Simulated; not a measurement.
Reaction (formal exchange of groups at the Si–C bond): `F[SiH2][CH2][GeH3]` + `CC` → `CC[SiH2]F` + `[CH3][GeH3]`

Isolated molecules relaxed with PBE0-D4/def2-TZVP; ΔE leaves out vibrations. CBS: MP2 limit from def2 TZ/QZ plus the TZ coupled-cluster correction, frozen cores. This one scheme is used for every species. DFT in def2-TZVPP. B3LYP here is the variant with VWN-RPA as its local correlation; programs differ in this. For Ge outer-core shells are correlated without core-valence functions, which leaves a few kJ/mol of doubt a bond. Scalar relativity is left out up to krypton. Each species was taken in one conformer, which may not be the lowest.

(1) Is it downhill or uphill in electronic energy at CCSD(T)/CBS, and by how much? (Estimate.)

(2) What do these levels give: B3LYP-D4, r2SCAN, B3LYP, RPA@PBE/def2-TZVPP, HF/def2-SVP, CCSD/def2-SVP? (Best estimate.)

Largest T1 diagnostic among the species: 0.011.

Results:

(1) The calculation gave: Uphill: ΔE = +3.5 kcal/mol.

(2) The calculation gave: B3LYP-D4 2.8, r2SCAN 2.9, B3LYP 2.5, RPA@PBE/def2-TZVPP 3.2, HF/def2-SVP 2.7, CCSD/def2-SVP 3.0 kcal/mol.

Leaving LDA and LC-ωPBE aside and taking each functional with its dispersion term where it has one, the values, not all of them listed here, spread over 0.8 kcal/mol, from revPBE-D4 to PBE-QIDH.

Wall times of runs on species here (8 to 11 atoms): revPBE-D4/def2-TZVPP single point (4 runs), 0.6 to 2.2 s each on 2 to 4 threads; PBE0-D4/def2-TZVP vibrational analysis (4 runs), 20 s to 2.2 min each on 2 to 4 threads, plus one NVIDIA H100 GPU for one of the runs. The processor was AMD EPYC 7R13 (where recorded). Some hosts and some GPUs were shared with other jobs. The program was a development build.
